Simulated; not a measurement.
Start from `C=[C]([GaH2])[GaH][F]` and change one atom or group to get `C=[CH][GaH][F]`.

PBE0-D4/def2-TZVP geometries, multiplicity 1. Each molecule was computed in one conformer, which needn't be the lowest.

Scalar relativity is left out up to krypton.

```tsv
property	`C=[C]([GaH2])[GaH][F]`
zero-point energy (PBE0-D4/def2-TZVP) / kJ/mol	141.8
HOMO–LUMO gap (ωB97M-V/def2-TZVPP) / eV	9.23
HOMO energy (ωB97M-V/def2-TZVPP) / eV	-9.65
LUMO energy (ωB97M-V/def2-TZVPP) / eV	-0.43
size of the dipole moment (ωB97M-V/def2-TZVPP) / D	1.93
ideal-gas entropy at 298 K and 1 bar (rigid rotor, harmonic PBE0-D4/def2-TZVP) / J/(mol·K)	389
```

**Question.** Give the same properties after the change, and the shifts. (Estimate.)

**Answer.** The program gave:
```tsv
property	`C=[CH][GaH][F]`	shift
zero-point energy (PBE0-D4/def2-TZVP) / kJ/mol	133.0	-8.8
HOMO–LUMO gap (ωB97M-V/def2-TZVPP) / eV	10.85	1.62
HOMO energy (ωB97M-V/def2-TZVPP) / eV	-10.65	-1.00
LUMO energy (ωB97M-V/def2-TZVPP) / eV	0.19	0.62
size of the dipole moment (ωB97M-V/def2-TZVPP) / D	2.82	0.89
ideal-gas entropy at 298 K and 1 bar (rigid rotor, harmonic PBE0-D4/def2-TZVP) / J/(mol·K)	323	-66
```

With PBE0 the HOMO falls by 0.90 eV and the LUMO rises by 0.59 eV, so the gap widens by about 1.49 eV. PBE moves the HOMO by -0.71 eV and ωB97M-V by -1.00 eV. The zero-point energy changes by -8.8 kJ/mol with -6 modes. Dipoles are sizes alone; their direction can turn. Modes under 60 cm⁻¹, often nearly free rotors, make the harmonic entropy too high.

Positive LUMOs are unbound, so they and the gaps depend on the basis.

Wall times of runs on species here (8 to 10 atoms): PBE0-D4/def2-TZVPP single point (2 runs), 1.6 to 6.5 s each on 2 to 4 threads; PBE0-D4/def2-TZVP vibrational analysis (2 runs), 59 to 62 s each on 2 to 4 threads, plus one NVIDIA H100 GPU for one of the runs. The processor was AMD EPYC 7R13 (where recorded). Some hosts and some GPUs were shared, so the times are rough. The program was a development build.
